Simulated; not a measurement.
Minus the highest occupied eigenvalue as an estimate of the ionisation energy, Cf60+ to Cf79+. The LB94 potential has the -1/r tail that LDA and GGA lack but no energy functional. Calculated with a radial shooting solver on a logarithmic mesh with Libxc functionals: scalar-relativistic Kohn-Sham, LB94 model potential, spin-polarised, spherical densities, finite nucleus; open shells are filled with parallel spins first (spin-orbit coupling, left out, can overturn this in heavy ions); Fermi nuclear charge, rms radius 5.84 fm (estimated from 0.836 A^(1/3) + 0.57 fm).

species      configuration     HOMO  -e(HOMO) (eV)  <r> (bohr)  IE, NIST (eV)    kind
Cf60+             [Kr] 4d2    4d up         3872.7       0.279           3915  theory
Cf61+             [Kr] 4d1    4d up         3956.1       0.277           3998  theory
Cf62+                 [Kr]       4p         4447.3       0.279           4329  theory
Cf63+    [Ar] 3d10 4s2 4p5  4p down         4531.0       0.278           4407  theory
Cf64+    [Ar] 3d10 4s2 4p4  4p down         4615.2       0.276           4494  theory
Cf65+    [Ar] 3d10 4s2 4p3    4p up         4707.0       0.276           4570  theory
Cf66+    [Ar] 3d10 4s2 4p2    4p up         4792.0       0.274           5100  theory
Cf67+    [Ar] 3d10 4s2 4p1    4p up         4877.6       0.273           5190  theory
Cf68+        [Ar] 3d10 4s2       4s         5480.9       0.259           5430  theory
Cf69+        [Ar] 3d10 4s1    4s up         5574.1       0.258           5520  theory
Cf70+            [Ar] 3d10       3d         8811.7       0.124           8730  theory
Cf71+             [Ar] 3d9  3d down         8996.6       0.123           8900  theory
Cf72+             [Ar] 3d8  3d down         9182.6       0.122           9090  theory
Cf73+             [Ar] 3d7  3d down         9369.6       0.122           9290  theory
Cf74+             [Ar] 3d6  3d down         9557.5       0.121           9480  theory
Cf75+             [Ar] 3d5    3d up         9785.6       0.120           9660  theory
Cf76+             [Ar] 3d4    3d up         9978.7       0.119          10140  theory
Cf77+             [Ar] 3d3    3d up        10172.9       0.119          10330  theory
Cf78+             [Ar] 3d2    3d up        10368.0       0.118          10550  theory
Cf79+             [Ar] 3d1    3d up        10564.0       0.118          10740  theory

Reference values: NIST Atomic Spectra Database (exp. = measured, semi-emp. = semi-empirical, theory = theoretical value adopted there). Open shells are spherical and high-spin; term and fine-structure splittings are not resolved. Spin-orbit splitting is averaged out at the scalar-relativistic level.

Time and hardware: 20 timed runs behind this took 0.17 to 0.24 s of wall time each (median 0.19 s), on one thread (processor not recorded).
